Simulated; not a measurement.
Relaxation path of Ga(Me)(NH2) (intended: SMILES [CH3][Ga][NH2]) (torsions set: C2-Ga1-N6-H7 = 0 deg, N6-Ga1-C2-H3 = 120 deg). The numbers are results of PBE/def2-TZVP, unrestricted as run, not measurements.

SMILES: [CH3][Ga][NH2]
```xyz
8

Ga     0.4960     0.3126     1.0883
C     -0.2386     1.2646    -0.7203
H     -1.1147     1.8693    -0.4906
H     -0.5082     0.4581    -1.3993
H      0.5313     1.8895    -1.1681
N      0.4761    -1.5801     0.9350
H      0.1432    -2.0003     0.0691
H      0.2149    -2.2137     1.6858
```
Charge 0, spin multiplicity 2.

Energy above the end point at the optimiser's evaluations (trial steps that it rejected included):

| evaluation | kcal/mol |
|---|---|
| 1 | 4.32 |
| 2 | 1.31 |
| 3 | 0.75 |
| 4 | 0.52 |
| 5 | 1.03 |
| 6 | 0.04 |
| 7 | 0.01 |
| 8 | 0.01 |
| 9 | 0.00 |
| 10 | 0.00 |
| 11 | 0.00 |

Distances along the way (Å):

```csv
evaluation,Ga1–C2,Ga1–N6,C2–H4
1,2.17,1.90,1.09
3,2.03,1.87,1.10
5,2.03,1.86,1.10
7,2.02,1.86,1.10
9,2.02,1.85,1.10
11,2.02,1.85,1.10
```

Outcome: the intended bonds are there; minimum (C1). <S²> = 0.75.
